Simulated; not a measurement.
Neutral moscovium inside a hard spherical wall (all orbitals vanish at R), configuration held at [Rn] 5f14 6d10 7s2 7p3 and not refilled when levels cross. All-electron calculation, scalar-relativistic Kohn-Sham, LDA (Slater exchange, VWN5 correlation), spin-polarised, spherical densities, point nucleus; open shells are filled with parallel spins first (spin-orbit coupling, left out, can overturn this in heavy ions). Program: a radial shooting solver on a logarithmic mesh with Libxc functionals. Eigenvalues in eV for spin up, with the zero of energy where the potential of the charges vanishes at infinity; a dash marks a level that is unbound or too diffuse for the functional's potential to be trusted. A positive occupied level is held by the wall or, in an anion where self-interaction has pushed it up, behind a barrier. The pressure on the wall is -dE/dV.

| R (bohr) | E (hartree) | kinetic (hartree) | e(6p) | e(6d) | e(7s) | e(7p) | e(7d, empty) | e(6f, empty) | pressure (GPa) |
|---|---|---|---|---|---|---|---|---|---|
| free | -50632.6436 | 70657.239 | -85.837 | -21.782 | -19.380 | -4.898 | - | - | 0 |
| 20 | -50632.6436 | 70657.242 | -85.837 | -21.782 | -19.380 | -4.898 | 0.586 | 1.461 | < 0.0001 |
| 12 | -50632.6436 | 70657.242 | -85.831 | -21.776 | -19.375 | -4.893 | 1.069 | 3.193 | 0.00104 |
| 10 | -50632.6430 | 70657.246 | -85.791 | -21.737 | -19.339 | -4.861 | 1.522 | 4.233 | 0.0160 |
| 8 | -50632.6376 | 70657.287 | -85.539 | -21.493 | -19.117 | -4.649 | 2.675 | 6.108 | 0.252 |
| 7 | -50632.6247 | 70657.373 | -85.139 | -21.109 | -18.775 | -4.285 | 3.964 | 7.703 | 1.03 |
| 5 | -50632.4471 | 70658.282 | -82.509 | -18.644 | -16.607 | -1.254 | 11.612 | 14.314 | 22.7 |
| 3 | -50629.0070 | 70674.295 | -65.524 | -2.879 | 0.934 | 28.101 | 63.033 | 43.066 | 1700 |
| 2.5 | -50623.1159 | 70699.417 | -49.755 | 13.651 | 23.778 | 64.209 | 114.97 | 69.090 | 7350 |

Timing: 9 timed runs behind this took 0.5 to 0.56 s of wall time each (median 0.51 s), on one thread (processor not recorded).
